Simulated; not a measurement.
A set of 12 reactions (redistribution), with CCSD(T)/CBS values in kJ/mol:

| reaction | ΔE |
| --- | --- |
| `[OH][Y]([OH])[Cl]` + `[OH][Al-]1([F])[O]C(C(F)(F)F)=CC(C(F)(F)F)=[O+]1` → `[OH][Y]([F])[Cl]` + `[OH][Al-]1([OH])[O]C(C(F)(F)F)=CC(C(F)(F)F)=[O+]1` | 7.4 |
| `C=C[SiH2]CN` + `[AlH2][SiH2][SiH2]Cl` → `NC[SiH2][AlH2]` + `C=C[SiH2][SiH2]Cl` | 35.8 |
| `N[SiH](N)[Ga]([F])[Cl]` + `O[SiH3]` → `[F][GaH][Cl]` + `N[SiH](N)O[SiH3]` | -110.4 |
| `[NH2][AlH][SiH2][SiH2]Cl` + `CS[SiH2]O` → `O[SiH2][SiH2]Cl` + `CS[SiH2][AlH][NH2]` | 40.0 |
| `[CH3][SnH]([OH])[OH]` + `[OH][Sn]([OH])([OH])[OH]` → `[CH3][Sn]([OH])([OH])[OH]` + `[OH][SnH]([OH])[OH]` | -13.1 |
| `N[SiH](N)[Ga]([F])[Cl]` + `[SH][GeH3]` → `N[SiH](N)S` + `[F][Ga]([Cl])[GeH3]` | -51.4 |
| `C=C([SiH3])[SiH2]O` + `O[CH2][ZnH]` → `O[SiH2][CH2][ZnH]` + `C=C(O)[SiH3]` | -74.7 |
| `C=[CH][AlH][NH2]` + `[OH][Ti]([F])([F])[F]` → `C=[CH][AlH][OH]` + `[NH2][Ti]([F])([F])[F]` | 6.1 |
| `[NH2][AlH][O][SiH2][SiH3]` + `F[SiH2]N([SiH3])[SiH3]` → `[NH2][AlH][N]([SiH3])[SiH3]` + `F[SiH2]O[SiH2][SiH3]` | 9.2 |
| `S=[CH][SbH2]` + `CBCBO` → `CB[CH2][SbH2]` + `OBC=S` | -26.4 |
| `N[SiH2][GaH2]` + `O[SiH2]N[SiH2][SiH3]` → `[SiH3][SiH2][GaH2]` + `N[SiH2]N[SiH2]O` | -42.2 |
| `C[Si](O)(O)F` + `BN(C)[SiH2]C` → `C[Si](C)(O)O` + `BN(C)[SiH2]F` | 20.4 |

Computed with an electronic-structure code on PBE0-D4/def2-TZVP structures; ΔE is electronic, products minus reactants. CBS: MP2 limit from def2 TZ/QZ plus the TZ coupled-cluster correction, frozen cores. This one scheme is used for every species. DFT in def2-TZVPP. B3LYP here is the variant with VWN-RPA as its local correlation; programs differ in this. Elements past krypton have def2 core potentials. For Ga, Ge, Sb, Sn, Ti, Y outer-core shells are correlated without core-valence functions, which leaves a few kJ/mol of doubt a bond. Scalar relativity is left out up to krypton. One conformer a species, not always the lowest. Close contacts that the SMILES don't draw, and that count in the energies: Cl···Al 2.53 Å in `[AlH2][SiH2][SiH2]Cl`.

(1) Give the mean, mean absolute and largest difference (level minus CCSD(T)/CBS, kJ/mol) for: PBE-D4, PBE0-D4, ωB97M-V, PBE, r2SCAN, B3LYP, HF/def2-TZVPP, MP2/def2-TZVPP, SCS-MP2/def2-TZVPP, CCSD(T)/def2-TZVPP, MP2/def2-QZVPP, SCS-MP2/def2-QZVPP, MP2/CBS(def2), CCSD/CBS(def2). (Estimate.)

The largest T1 diagnostic in the set is 0.024, for `[NH2][Ti]([F])([F])[F]` (customary mark 0.02).

CCSD(T)/CBS is a level of theory with its own doubt, and the functionals carry their triple-zeta basis error, so these figures describe this set and don't rank the functionals.

## Answers

(1) The program gave:
```json
{"level": "PBE-D4", "mean": "3.9", "mean absolute": "6.1", "largest": "27.4"}
{"level": "PBE0-D4", "mean": "2.1", "mean absolute": "4.0", "largest": "14.2"}
{"level": "ωB97M-V", "mean": "0.7", "mean absolute": "2.5", "largest": "5.8"}
{"level": "PBE", "mean": "3.5", "mean absolute": "5.7", "largest": "28.0"}
{"level": "r2SCAN", "mean": "0.9", "mean absolute": "3.7", "largest": "10.7"}
{"level": "B3LYP", "mean": "0.8", "mean absolute": "3.8", "largest": "10.0"}
{"level": "HF/def2-TZVPP", "mean": "-3.3", "mean absolute": "6.8", "largest": "-29.8"}
{"level": "MP2/def2-TZVPP", "mean": "-0.3", "mean absolute": "2.2", "largest": "-7.5"}
{"level": "SCS-MP2/def2-TZVPP", "mean": "-0.5", "mean absolute": "2.2", "largest": "-10.7"}
{"level": "CCSD(T)/def2-TZVPP", "mean": "0.2", "mean absolute": "1.3", "largest": "-4.9"}
{"level": "MP2/def2-QZVPP", "mean": "-0.6", "mean absolute": "1.7", "largest": "-5.9"}
{"level": "SCS-MP2/def2-QZVPP", "mean": "-0.8", "mean absolute": "2.0", "largest": "-9.8"}
{"level": "MP2/CBS(def2)", "mean": "-0.5", "mean absolute": "1.4", "largest": "-2.8"}
{"level": "CCSD/CBS(def2)", "mean": "-0.5", "mean absolute": "1.1", "largest": "-4.6"}
```

Wall times of runs on species here (4 to 19 atoms): PBE-D4/def2-TZVPP single point (47 runs), 1.1 to 11 s each on 2 to 11 threads, plus one NVIDIA H100 GPU for 5 of the runs; B97M-V/def2-TZVPP single point (34 runs), 2.9 to 24 s each on 2 to 11 threads, plus one NVIDIA H100 GPU for 3 of the runs; wB97M-V/def2-TZVPP single point (47 runs), 2.9 to 38 s each on 2 to 11 threads, plus one NVIDIA H100 GPU for 5 of the runs; MP2/def2-QZVPP single point (44 runs), 3.1 to 72 s each on 2 to 11 threads, plus one NVIDIA H100 GPU for 5 of the runs; PBE0-D4/def2-TZVP relaxation (47 runs), 6 s to 2.8 min each on 2 to 11 threads, plus one NVIDIA H100 GPU for 6 of the runs; CCSD(T)/def2-TZVPP single point (45 runs), 3.2 s to 19 min each on 2 to 11 threads, plus one NVIDIA H100 GPU for 6 of the runs. They ran on various AMD EPYC, Arm Neoverse and Intel Xeon processors (where recorded). Some hosts and some GPUs were shared, so the times are rough. The program was a development build.
